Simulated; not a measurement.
Species: No4+. Configuration: [Rn] 5f12.

Method: Dirac Kohn-Sham, LDA (Slater exchange, Perdew-Zunger correlation), spin-unpolarised, spherical densities, finite nucleus; open shells fill j = l - 1/2 first; Fermi nuclear charge, rms radius 5.9 fm (estimated from 0.836 A^(1/3) + 0.57 fm); computed with a radial shooting solver on a logarithmic mesh with Libxc functionals.

Energy parts (eV):
total: -999709.87
kinetic: 1305191.51
electron-nucleus: -2652376.80
Hartree: 362813.01
exchange-correlation: -15337.59

Orbitals (lengths in bohr, moments of r in powers of bohr):
| orbital | occ. | eigenvalue (eV) | <r^4> |
|---|---|---|---|
| 1s1/2 | 2 | -149411.3 | 1.111e-07 |
| 2s1/2 | 2 | -29106.81 | 0.00001421 |
| 2p1/2 | 2 | -28229.38 | 7.790e-06 |
| 2p3/2 | 4 | -21750.30 | 0.00001799 |
| 3s1/2 | 2 | -7613.909 | 0.0005052 |
| 3p1/2 | 2 | -7199.051 | 0.0004177 |
| 3p3/2 | 4 | -5666.631 | 0.0007655 |
| 3d3/2 | 4 | -5011.347 | 0.0004710 |
| 3d5/2 | 6 | -4721.410 | 0.0005553 |
| 4s1/2 | 2 | -2083.559 | 0.009770 |
| 4p1/2 | 2 | -1888.156 | 0.009644 |
| 4p3/2 | 4 | -1468.181 | 0.01646 |
| 4d3/2 | 4 | -1159.361 | 0.01626 |
| 4d5/2 | 6 | -1085.679 | 0.01867 |
| 4f5/2 | 6 | -678.3425 | 0.01690 |
| 4f7/2 | 8 | -657.6230 | 0.01804 |
| 5s1/2 | 2 | -519.9510 | 0.1550 |
| 5p1/2 | 2 | -437.7027 | 0.1766 |
| 5p3/2 | 4 | -326.1543 | 0.3061 |
| 5d3/2 | 4 | -205.5923 | 0.4573 |
| 5d5/2 | 6 | -189.1427 | 0.5354 |
| 5f5/2 | 6 | -55.1347 | 2.324 |
| 5f7/2 | 6 | -52.5399 | 2.622 |
| 6s1/2 | 2 | -110.1335 | 3.454 |
| 6p1/2 | 2 | -84.4578 | 5.135 |
| 6p3/2 | 4 | -65.5200 | 9.957 |
| 6d3/2 | 0 | -36.8546 | 31.37 |
| 6d5/2 | 0 | -35.2552 | 36.60 |
| 6f5/2 | 0 | -15.8022 | 375.6 |
| 6f7/2 | 0 | -15.6675 | 392.7 |
| 7s1/2 | 0 | -35.1758 | 80.68 |
| 7p1/2 | 0 | -28.4240 | 131.8 |
| 7p3/2 | 0 | -24.5874 | 217.6 |

The highest occupied level is 5f7/2 at -52.540 eV. The density falls to 0.001 e/bohr^3 at r = 3.11 bohr. Summed over all electrons, <r^2> = 43.66 bohr^2, which gives a Langevin (diamagnetic) susceptibility term of -34.6 x 10^-6 cm^3/mol. The electron density at the nucleus is 1.443e+07 e/bohr^3. For comparison, the ionisation energy in NIST's Atomic Spectra Database is 60 eV (theoretical). In exact Kohn-Sham theory the highest level is minus the ionisation energy, but local and semilocal functionals leave it too shallow, through self-interaction and a potential that decays too fast; potentials with the right tail come closer.

Run on one thread of a shared host, so times are rough (Arm Neoverse N1): 0.29 s of CPU time, 0.29 s wall, 15 iterations on 2266 mesh points.

Beside tabulated values, note that spin-unpolarised runs miss the spin-polarisation part of the exchange energy of open shells.
